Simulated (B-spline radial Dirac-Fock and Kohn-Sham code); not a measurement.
## Radiative decay of the K hole in Es⁴⁺

System: the Es⁴⁺ ion in the configuration [Rn] 5f9, inside a Watson sphere of charge -4 and radius 2.4 Å (a model of the Madelung potential; inside it an electron's potential energy is raised by 24.0 eV).

Input file task.json (cfg lists n, l and occupation; rrms is the nuclear radius in fm):

```json
{"items": [{
  "Z": 99,
  "q": 4,
  "cfg": [[1, 0, 2], [2, 0, 2], [2, 1, 6], [3, 0, 2], [3, 1, 6], [3, 2, 10], [4, 0, 2], [4, 1, 6], [4, 2, 10], [4, 3, 14], [5, 0, 2], [5, 1, 6], [5, 2, 10], [5, 3, 9], [6, 0, 2], [6, 1, 6]],
  "A": 252,
  "rrms": 5.8505,
  "watson": [-4, 2.4],
  "do": ["binding", "quiet", "decay"],
  "holes": ["K", "L1", "L2", "L3", "M1", "M2", "M3", "M4", "M5", "N1", "N2", "N3", "N4", "N5", "N6", "N7"]
}]}
```

Launch: `python xray_run.py task.json out`

These are calculated numbers from a radial B-spline solver; the model is independent-particle radiative and Coulomb Auger rates from relativistic LDA hole-state orbitals, with Dirac-Fock energies.

```csv
line,multipole,energy (eV),rate (s⁻¹),share (%)
K-L1,M1,111599.7,3.73e+14,0.202
Kα2,E1,112527.7,5.61e+16,30.4
Kα1,E1,118009.0,8.66e+16,46.8
K-M1,M1,131402.6,1.21e+14,0.0653
Kβ3,E1,131824.6,9.99e+15,5.40
Kβ1,E1,133121.9,2.00e+16,10.8
Kβ5'',E2,133772.2,4.15e+14,0.224
Kβ5',E2,134020.6,4.52e+14,0.244
K-N1,M1,136502.7,3.63e+13,0.0196
Kβ2'',E1,136697.9,2.55e+15,1.38
Kβ2',E1,137051.4,5.38e+15,2.91
K-N4,E2,137358.3,1.29e+14,0.0697
K-N5,E2,137421.4,1.41e+14,0.0764
K-O2,E1,138034.8,6.61e+14,0.358
K-O3,E1,138124.1,1.39e+15,0.754
K-O4,E2,138246.3,3.00e+13,0.0162
K-O5,E2,138259.8,3.25e+13,0.0176
K-P2,E1,138363.6,1.26e+14,0.0680
K-P3,E1,138380.2,2.48e+14,0.134
```

The listed lines hold 100.0 % of the radiative rate. The radiative width is 122 eV in the length form and 125 eV in the velocity form; the two differ because the transition energies are not eigenvalue differences of the potential that gave the orbitals. Kα2/Kα1 is 0.648 and Kβ/Kα is 0.292.
